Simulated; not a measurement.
Ag IV, 44 electrons, occupied as [Kr] 4d8. Calculated with a radial shooting solver on a logarithmic mesh with Libxc functionals: Dirac Kohn-Sham, Wu-Cohen GGA, spin-unpolarised, spherical densities, point nucleus; open shells fill j = l - 1/2 first.

Normalised radial functions P(r) = r R(r) (large component), r in bohr:

```
   r/bohr * 3d3/2, o 4d3/2, + 4d5/2 (the largest magnitude, 1.73, reaches the edge; | marks zero, & curves that meet)
 0.003079                             &
 0.004009                             &
 0.005221                             &
 0.006744                             &
 0.008781                             &
  0.01143                             &
  0.01489                             &
  0.01939                             &
  0.02525                             &*
  0.03287                             &*
   0.0428                             |&*
  0.05574                             |& *
  0.07258                             | &   *
   0.0945                             |  &      *
   0.1231                             |    &         *
    0.159                             |      &            *
    0.207                             |       &                *
   0.2695                             |      &                   *
   0.3509                             |   &                    *
    0.457                           o+|                  *
    0.595                     &       |           *
   0.7748                &            |    *
    1.009              &              | *
    1.314                &            *
    1.711                   &         *
    2.228                       +o    *
      2.9                           & *
    3.777                            &*
```

3d3/2: eigenvalue -401.38 eV, 0 radial nodes, <r> = 0.344 bohr, 90 % of the charge inside 0.544 bohr. 4d3/2: eigenvalue -44.099 eV, 1 radial node at r = 0.428 bohr, <r> = 1.24 bohr, 90 % of the charge inside 1.92 bohr. 4d5/2: eigenvalue -43.427 eV, 1 radial node at r = 0.432 bohr, <r> = 1.25 bohr, 90 % of the charge inside 1.95 bohr.

The calculation behind this took 0.1 s of wall time on one thread (processor not recorded).
